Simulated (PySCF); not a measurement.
Someone meant to run DF-MP2/cc-pVDZ (PySCF) on vinylidene fluoride (C2H2F2), singlet, at a GFN2-xTB geometry.

PySCF was given this input:
```python
from pyscf import gto, scf, mp

mol = gto.M(
    atom='''
C     1.367249   -0.185851   -0.074264
C     0.069072   -0.009389   -0.003752
F    -0.835182   -0.977630    0.051719
F    -0.545439    1.165298    0.023271
H     2.027761    0.657804   -0.115577
H     1.779898   -1.175380   -0.091241
''',
    basis='cc-pvdz',
    charge=0,
    spin=0,
    verbose=4,
)

mf = scf.RHF(mol)
mf = mf.density_fit(auxbasis='def2-universal-jkfit')
mf.kernel()

pt = mp.MP2(mf)
pt.kernel()
print('E(MP2) = %.10f' % pt.e_tot)
```

The log (banner, timings and long lists left out):

```
PySCF version 2.14.0

[INPUT] verbose = 4
[INPUT] num. atoms = 6
[INPUT] num. electrons = 32
[INPUT] charge = 0
[INPUT] spin (= nelec alpha-beta = 2S) = 0
[INPUT] symmetry False subgroup None
[INPUT] Mole.unit = angstrom
[INPUT] Symbol           X                Y                Z      unit          X                Y                Z       unit  Magmom
[INPUT]  1 C      1.367249000000  -0.185851000000  -0.074264000000 AA    2.583726154085  -0.351207489977  -0.140338620915 Bohr   0.0
[INPUT]  2 C      0.069072000000  -0.009389000000  -0.003752000000 AA    0.130527162876  -0.017742638584  -0.007090252419 Bohr   0.0
[INPUT]  3 F     -0.835182000000  -0.977630000000   0.051719000000 AA   -1.578265244166  -1.847452951159   0.097734745436 Bohr   0.0
[INPUT]  4 F     -0.545439000000   1.165298000000   0.023271000000 AA   -1.030730327657   2.202094073503   0.043975816645 Bohr   0.0
[INPUT]  5 H      2.027761000000   0.657804000000  -0.115577000000 AA    3.831912936074   1.243069403643  -0.218408876299 Bohr   0.0
[INPUT]  6 H      1.779898000000  -1.175380000000  -0.091241000000 AA    3.363519749661  -2.221146292291  -0.172420501331 Bohr   0.0

nuclear repulsion = 117.609220784531
number of shells = 26
number of NR pGTOs = 118
number of NR cGTOs = 66
basis = cc-pvdz
ecp = {}

******** <class 'pyscf.df.df_jk.DFRHF'> ********
method = DFRHF
initial guess = minao
damping factor = 0
level_shift factor = 0
DIIS = <class 'pyscf.scf.diis.CDIIS'>
diis_start_cycle = 1
diis_space = 8
diis_damp = 0
SCF conv_tol = 1e-09
SCF conv_tol_grad = None
SCF max_cycles = 50
direct_scf = False
Set gradient conv threshold to 3.16228e-05
Initial guess from minao.
******** <class 'pyscf.df.df.DF'> ********
auxbasis = def2-universal-jkfit
init E= -276.397256985953
  HOMO = -0.237990724126209  LUMO = 0.130629832213066  gap/eV = 10.03068
cycle= 1 E= -275.650164639501  delta_E= 0.747  |g|= 0.701  |ddm|= 2.23
  HOMO = -0.444725328577654  LUMO = 0.110697038703483  gap/eV = 15.11381
cycle= 2 E= -275.727523209648  delta_E= -0.0774  |g|= 0.401  |ddm|= 0.665
  HOMO = -0.397716699201145  LUMO = 0.17607164236184  gap/eV = 15.61358
cycle= 3 E= -275.755971974726  delta_E= -0.0284  |g|= 0.0516  |ddm|= 0.232
  HOMO = -0.391880913909411  LUMO = 0.185217953423048  gap/eV = 15.70366
cycle= 4 E= -275.757029692067  delta_E= -0.00106  |g|= 0.0145  |ddm|= 0.0592
  HOMO = -0.394144773393666  LUMO = 0.18314237464427  gap/eV = 15.70878
cycle= 5 E= -275.757130615503  delta_E= -0.000101  |g|= 0.00534  |ddm|= 0.0201
  HOMO = -0.393744776856114  LUMO = 0.18342820491724  gap/eV = 15.70568
cycle= 6 E= -275.75714562404  delta_E= -1.5e-05  |g|= 0.0015  |ddm|= 0.00909
  HOMO = -0.39349170560942  LUMO = 0.183617217952563  gap/eV = 15.70393
cycle= 7 E= -275.757147287031  delta_E= -1.66e-06  |g|= 0.000665  |ddm|= 0.00309
  HOMO = -0.393580315511973  LUMO = 0.183573386314355  gap/eV = 15.70515
cycle= 8 E= -275.757147491874  delta_E= -2.05e-07  |g|= 0.000139  |ddm|= 0.00126
  HOMO = -0.393554731573428  LUMO = 0.18359287450771  gap/eV = 15.70499
cycle= 9 E= -275.757147504242  delta_E= -1.24e-08  |g|= 3.88e-05  |ddm|= 0.000297
  HOMO = -0.393559862176213  LUMO = 0.183587672416815  gap/eV = 15.70498
cycle= 10 E= -275.757147505147  delta_E= -9.06e-10  |g|= 8.2e-06  |ddm|= 7.49e-05
  HOMO = -0.393559694593911  LUMO = 0.183587858439014  gap/eV = 15.70498
Extra cycle  E= -275.75714750518  delta_E= -3.27e-11  |g|= 3.19e-06  |ddm|= 9.03e-06
converged SCF energy = -275.75714750518

******** <class 'pyscf.mp.dfmp2.DFRMP2'> ********
nocc = 16, nmo = 66
E(DFRMP2) = -276.398094587713  E_corr = -0.640947082532892
E(SCS-DFRMP2) = -276.378758806358  E_corr = -0.621611301177562
E_corr(same-spin) = -0.170221382148355
E_corr(oppo-spin) = -0.470725700384536
E(MP2) = -276.3980945877
```

### Question
Why isn't this the intended calculation, and what should change?

### Answer
frozen was left out, so core electrons are correlated in a valence basis. The run ends without an error, but with the wrong result: -276.39809 Eh against -276.38888 Eh for the correct input (-5.78 kcal/mol). Signs: MP2 correlation energy -0.6409 Eh in place of -0.6317 Eh. Mend: frozen=4.
```diff
-pt = mp.MP2(mf)
+pt = mp.MP2(mf, frozen=4)
 pt.kernel()
```
